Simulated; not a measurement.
Reactions of C₂H₆FIn (`[CH3][In]([CH3])[F]`).

Isolated molecules relaxed with PBE0-D4/def2-TZVP; ΔE leaves out vibrations. CCSD(T)/CBS is the MP2 limit (def2-TZVPP, def2-QZVPP) plus CCSD(T) − MP2 in def2-TZVPP, frozen cores. This one scheme is used for every species. Double bonds are as drawn, so ΔE can hold a change between cis and trans. DFT in def2-TZVPP. B3LYP here is the variant with VWN-RPA as its local correlation; programs differ in this. def2 core potentials past Kr. For Ge, In, Te outer-core shells are correlated without core-valence functions, which leaves a few kJ/mol of doubt a bond. Scalar relativity is left out up to krypton. One conformer a species, not always the lowest.

```json
{"reaction": "`[CH3][In]([CH3])[F]` + `[TeH][SiH]1CO1` → `[CH3][In]([F])[TeH]` + `C[SiH]1CO1`", "PBE0-D4 (kJ/mol)": "-84", "CCSD/CBS(def2) (kJ/mol)": "-86", "B3LYP-D4 (kJ/mol)": "-85", "B2PLYP (kJ/mol)": "-85", "CCSD(T)/CBS(def2) (kJ/mol)": "-83"}
{"reaction": "`[CH3][In]([CH3])[F]` + `OC[NH][GeH3]` → `[CH3][In]([F])[GeH3]` + `CNCO`", "PBE0-D4 (kJ/mol)": "-8", "CCSD/CBS(def2) (kJ/mol)": "3", "B3LYP-D4 (kJ/mol)": "-3", "B2PLYP (kJ/mol)": "2", "CCSD(T)/CBS(def2) (kJ/mol)": "5"}
{"reaction": "`[CH3][In]([CH3])[F]` + `N/C=C/[SiH3]` → `[CH3][In]([CH3])[NH2]` + `F/C=C/[SiH3]`", "PBE0-D4 (kJ/mol)": "111", "CCSD/CBS(def2) (kJ/mol)": "102", "B3LYP-D4 (kJ/mol)": "111", "B2PLYP (kJ/mol)": "108", "CCSD(T)/CBS(def2) (kJ/mol)": "102"}
{"reaction": "`[CH3][In]([CH3])[F]` + H₂O → `[CH3][In]([OH])[F]` + CH₄", "PBE0-D4 (kJ/mol)": "-40", "CCSD/CBS(def2) (kJ/mol)": "-43", "B3LYP-D4 (kJ/mol)": "-48", "B2PLYP (kJ/mol)": "-50", "CCSD(T)/CBS(def2) (kJ/mol)": "-44"}
{"reaction": "`[CH3][In]([CH3])[F]` + styrene → `[CH3][In]([F])[c]1ccccc1` + propene", "PBE0-D4 (kJ/mol)": "20", "CCSD/CBS(def2) (kJ/mol)": "13", "B3LYP-D4 (kJ/mol)": "19", "B2PLYP (kJ/mol)": "17", "CCSD(T)/CBS(def2) (kJ/mol)": "14"}
```

Largest T1 diagnostic: 0.016, for `[CH3][In]([OH])[F]`.

Wall times of runs on species here (3 to 17 atoms): PBE0-D4/def2-TZVPP single point (16 runs), 0.2 to 3.8 s each on 2 to 4 threads, plus one NVIDIA H100 GPU for 2 of the runs; PBE0-D4/def2-TZVP vibrational analysis (13 runs), 0.8 s to 2.6 min each on 2 to 4 threads, plus one NVIDIA H100 GPU for one of the runs. They ran on various AMD EPYC and Arm Neoverse processors (where recorded). Some hosts and some GPUs were shared, and the program was a development build.
